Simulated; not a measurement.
cis-V(NCMe)2Br4 (C4H6Br4N2V), 17 atoms. Hardware: 2 threads of AMD EPYC 7R13 on a shared host and a share (18 GiB) of an NVIDIA H100 80GB HBM3.

Correlated methods freeze 47 core orbitals; core or outer-core shells of Br, V are correlated, in sets that lack core-valence functions. Single mean-field runs in def2-TZVP are fitted with def2-universal-jkfit.

**Question.** How many basis functions does each of these runs have, and roughly what does it cost? r2SCAN-D4/def2-TZVP, charge 0 doublet, energy, from earlier orbitals; PBE-D4/def2-SVP, charge 0 doublet, energy, from earlier orbitals; RPA@PBE/def2-TZVP, charge 0 doublet, energy, from earlier orbitals; r2SCAN0-D4/def2-TZVP, charge 0 doublet, energy, from earlier orbitals; PBE-D4/def2-TZVP, charge 0 doublet, energy and forces, from earlier orbitals; PBE0-D4/def2-SVP, charge 0 doublet, energy, from earlier orbitals; PBE0-D4/def2-TZVP, charge 0 doublet, energy, from earlier orbitals; MP2/def2-TZVP, charge 0 doublet, energy, from earlier orbitals; PBE0-D4/def2-SVP, charge 0 doublet, energy with a search over starts; PBE-D4/def2-SVP, charge 0 doublet, relaxation, 13 steps.

**Answer.** Other jobs shared the machine, so times can vary by a factor of up to 3.

```
                                                                         run  functions  fitting or Cholesky vectors  wall time  peak host memory (GiB)
           PBE0-D4/def2-SVP, charge 0 doublet, energy, from earlier orbitals        273                         2763       16 s                    0.99
            PBE-D4/def2-SVP, charge 0 doublet, energy, from earlier orbitals        273                         3086       18 s                    0.99
       r2SCAN0-D4/def2-TZVP, charge 0 doublet, energy, from earlier orbitals        459                         1890       19 s                     1.1
              MP2/def2-TZVP, charge 0 doublet, energy, from earlier orbitals        459                         3155       22 s                    0.97
PBE-D4/def2-TZVP, charge 0 doublet, energy and forces, from earlier orbitals        459                         1890       22 s                    0.97
          PBE0-D4/def2-TZVP, charge 0 doublet, energy, from earlier orbitals        459                         1890       24 s                    0.97
        r2SCAN-D4/def2-TZVP, charge 0 doublet, energy, from earlier orbitals        459                         1890       24 s                     1.1
          RPA@PBE/def2-TZVP, charge 0 doublet, energy, from earlier orbitals        459                         3155       28 s                     2.4
        PBE0-D4/def2-SVP, charge 0 doublet, energy with a search over starts        273                         2763       34 s                    0.98
                     PBE-D4/def2-SVP, charge 0 doublet, relaxation, 13 steps        273                         3086       86 s                    0.94
```
